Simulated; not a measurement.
Species: Zr II. Configuration: [Kr] 4d2 5s1.

Calculated with a radial shooting solver on a logarithmic mesh with Libxc functionals: scalar-relativistic Kohn-Sham, PBE, spin-polarised, spherical densities, finite nucleus; open shells are filled with parallel spins first (spin-orbit coupling, left out, can overturn this in heavy ions); Fermi nuclear charge, rms radius 4.2694 fm.

Energy parts (eV):
total: -97914.024
kinetic: 100675.145
electron-nucleus: -235508.523
Hartree: 40015.685
exchange-correlation: -3096.332

Orbitals (lengths in bohr, moments of r in powers of bohr):
orbital  occ.  eigenvalue (eV)      <r>
1s up       1        -17831.23  0.03707
1s down     1        -17831.22  0.03707
2s up       1        -2476.388   0.1626
2s down     1        -2476.224   0.1626
2p up       3        -2209.036   0.1417
2p down     3        -2208.913   0.1417
3s up       1        -411.3328   0.4585
3s down     1        -411.2291   0.4585
3p up       3        -324.2338   0.4621
3p down     3        -324.1200   0.4621
3d up       5        -181.3056   0.4526
3d down     5        -181.1391   0.4525
4s up       1         -61.5466    1.216
4s down     1         -60.4352    1.209
4p up       3         -39.6063    1.373
4p down     3         -38.2837    1.362
4d up       2         -10.6494    2.131
4d down     0          -8.8424    2.094
5s up       1         -10.5348    3.365
5p up       0          -6.6732    4.187

The highest occupied level is 5s up at -10.535 eV. The electron density at the nucleus is 7.61e+04 e/bohr^3 (large components only).

The calculation behind this took 0.3 s (wall time) on one thread (processor not recorded).
